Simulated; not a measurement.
Two structures of CH7BO3, singlet, reached by relaxing down either side of one saddle point (PBE0-D4/def2-TZVP). Energies are electronic, without zero-point energy. Basis: def2-TZVPP and def2-QZVPP; cores frozen in the correlated methods. Extrapolation: Hartree–Fock as exp(−7.88 √X), correlation as X^−2.97. First:

```xyz
12
angstrom
B -0.7304 0.5565 0.1779
O 0.2639 -0.3430 -0.0649
C -0.0017 -1.7303 -0.0081
O -1.9918 0.1278 0.4771
O -0.4598 1.8955 0.1208
H 2.4293 1.1101 -0.5762
H 2.8051 1.7514 -0.6644
H 0.9208 -2.2529 -0.2615
H -0.3202 -2.0301 0.9936
H -0.7819 -2.0132 -0.7192
H -2.5922 0.8619 0.6236
H 0.4593 2.0662 -0.0988
```

Second:

```csv
atom,x (Å),y (Å),z (Å)
B1,-0.5030,1.8062,0.2684
O2,1.3623,-1.4703,0.0337
C3,0.5138,-2.2059,-0.8083
O4,-0.2643,0.7171,1.0480
O5,-0.9753,2.9363,0.8548
H6,0.8454,-0.7609,0.4343
H7,-0.2887,1.7176,-0.9047
H8,-0.3164,-2.6754,-0.2632
H9,0.0902,-1.5947,-1.6169
H10,1.1075,-3.0000,-1.2647
H11,-0.4544,0.8724,1.9792
H12,-1.1171,3.6575,0.2394
```

Task: Which bonds change from the first to the second?

Result: CH₅BO₃ ([CH3][O][B]([OH])[OH]) + H₂ → BH₃O₂ ([OH][BH][OH]) + CH₄O ([CH3][OH]); bonds formed: B1–H7, O2–H6; bonds broken: B1–O2, H6–H7.

Task: Give the saddle point's structure and its height above each. (To be estimated.)

Result: Computed: 2.433 eV above the first and 1.505 eV above the second (CCSD(T) at an estimated basis limit (MP2 extrapolated from triple and quadruple zeta, plus CCSD(T) − MP2 in triple zeta)).
```
atom    x (Å)    y (Å)    z (Å)
  B1  -0.1245   0.8788   0.2145
  O2   0.4260  -0.2797  -0.7074
  C3   0.1628  -1.6317  -0.3459
  O4  -0.7839   0.3992   1.3317
  O5  -0.6992   1.9317  -0.4765
  H6   1.2467   0.3169  -0.0766
  H7   1.2365   1.1778   0.5527
  H8   0.7939  -2.2724  -0.9621
  H9   0.3695  -1.8062   0.7121
 H10  -0.8861  -1.8563  -0.5389
 H11  -1.4937   0.9905   1.5885
 H12  -0.2479   2.1515  -1.2921
```

No T1 diagnostic of these runs exceeds 0.013.

Labels in which every atom is bracketed show which atoms are joined, not bond orders.

For scale, one of the runs: CCSD(T)/def2-TZVPP, 253 basis functions, launched by `dft run in.yaml --threads 8 --pin off --events-out ev --progress --plain --max-ram 19148MiB`. Time: 23 s of wall clock on 8 CPU threads of an Intel Xeon 6975P-C; the host was shared. Peak host memory: 6.6 GiB.
